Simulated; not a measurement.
`FB1B[SiH2]1` + NH₃ → `NB1B[SiH2]1` + H–F at 298.15 K and 1 bar (ligand exchange at a B–F bond).

Program: an electronic-structure code. Geometries: PBE0-D4/def2-TZVP. ΔE: electronic, gas phase. CCSD(T)/CBS adds triple-zeta CCSD(T) − MP2 to the extrapolated MP2 energy (def2 sets, frozen cores). This one scheme is used for every species. One conformer a species, not always the lowest.

| species | CCSD(T)/CBS energy (Eh) | H − E (kJ/mol) | S (J/(mol·K)) |
| --- | --- | --- | --- |
| `FB1B[SiH2]1` | -440.23019 | 106.6 | 306.0 |
| NH₃ | -56.50880 | 100.5 | 192.4 |
| `NB1B[SiH2]1` | -396.33626 | 171.8 | 319.5 |
| H–F | -100.39570 | 33.5 | 173.6 |

H − E and S are ideal-gas, rigid-rotor, harmonic terms from PBE0-D4/def2-TZVP, for one conformer and one mirror image of each species. 1 Eh = 2625.50 kJ/mol, R = 8.31446 J/(mol·K).

Q: By hand: ΔE, ΔH, ΔS and ΔG.

A: ΔE = (-396.33626) + (-100.39570) − (-440.23019) − (-56.50880) = 0.00703 Eh = 18.5 kJ/mol. Δ(H − E) = 171.8 + 33.5 − 106.6 − 100.5 = -1.8, so ΔH = 16.7 kJ/mol. ΔS = 319.5 + 173.6 − 306.0 − 192.4 = -5.3 J/(mol·K). ΔG = 16.7 − 298.15 × (-5.3)/1000 = 18.3 kJ/mol.

Q: By hand: the equilibrium constant, and the temperature at which ΔG would vanish if ΔH and ΔS stayed fixed.

A: log₁₀ K = −ΔG/(RT ln 10) = -3.2. ΔH and −TΔS have one sign here, so there is no such temperature.

The number of gas molecules stays the same, so ΔS is small and ΔH decides. A doubt of 5 kJ/mol in ΔE shifts log₁₀ K by 0.9 here. Other conformers and mirror images would add mixing entropy, several J/(mol·K) or more a flexible species. These are equilibria of isolated gas molecules and say nothing of rates. Largest T1 diagnostic: 0.016 (customary marks: 0.02 for closed shells, 0.045 for open ones).

ΔS is within the doubt of such terms, so its sign, and with it that verdict, could turn.

Wall times of runs on species here (2 to 9 atoms): PBE0-D4/def2-TZVP relaxation (4 runs), 0.76 to 30 s each; PBE0-D4/def2-TZVP vibrational analysis (4 runs), 1.2 to 89 s each. They ran on 2 threads of various AMD EPYC and Arm Neoverse processors (where recorded). Some hosts were shared with other jobs. The program was a development build.
